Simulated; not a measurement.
Basis-set series for C5H15FOSiSn, SMILES `C[O][Sn]([CH3])([F])[Si](C)(C)C`. Charge 0, multiplicity 1. Sn: def2 effective core potential. The geometry is a stationary point of PBE0-D4/def2-TZVP. It is one conformer, not always the lowest.

```xyz
24

C     2.5353   -0.9568   -1.4050
O     1.3405   -0.7476   -2.1067
Sn   -0.4014   -0.7512   -1.1855
C    -1.7595   -0.5423   -2.8049
F    -0.6020   -2.6082   -0.6295
Si   -0.3135    0.5015    1.0739
C     0.7241   -0.5542    2.2178
C     0.4576    2.1880    0.8073
C    -2.0651    0.6601    1.7197
H     2.7044   -0.2039   -0.6194
H     2.5778   -1.9480   -0.9352
H     3.3710   -0.8847   -2.1085
H    -2.7577   -0.8519   -2.4959
H    -1.7881    0.4911   -3.1507
H    -1.4097   -1.1853   -3.6126
H     1.7579   -0.6187    1.8714
H     0.7290   -0.1281    3.2259
H     0.3256   -1.5695    2.2752
H     0.5410    2.7174    1.7616
H    -0.1450    2.8032    0.1349
H     1.4594    2.1041    0.3800
H    -2.5293   -0.3210    1.8437
H    -2.6917    1.2506    1.0472
H    -2.0607    1.1557    2.6956
```

```tsv
functional	basis	functions	energy (Eh)	HOMO (eV)	LUMO (eV)
PBE0-D4	def2-TZVPP	519	-878.16074	-7.09	-0.20
PBE0-D4	def2-QZVPP	1001	-878.19480	-7.10	-0.32
ωB97M-V	def2-TZVPP	519	-878.44368	-9.18	1.30
ωB97M-V	def2-QZVPP	1001	-878.47645	-9.19	0.94
```

(1) Give the rows for def2-SVP. (Estimate.)

Answers

(1) The calculation gave: 
```
functional     basis  functions  energy (Eh)  HOMO (eV)  LUMO (eV)
   PBE0-D4  def2-SVP        217   -877.60344      -6.97       0.10
   ωB97M-V  def2-SVP        217   -877.86518      -9.06       1.79
```

Positive LUMOs are unbound and depend on the basis.

Program: an electronic-structure code.

Wall times of runs on this molecule (24 atoms): PBE0-D4/def2-TZVPP single point, 4.5 s; PBE0-D4/def2-SVP single point, 4.5 s; wB97M-V/def2-SVP single point, 5.5 s; B97M-V/def2-TZVPP single point, 7 s; wB97M-V/def2-QZVPP single point, 12 s; PBE0-D4/def2-TZVP relaxation, 2.5 min. They ran on one NVIDIA H100 GPU, with 6 threads (processor not recorded). Some GPUs were shared with other jobs. The program was a development build.
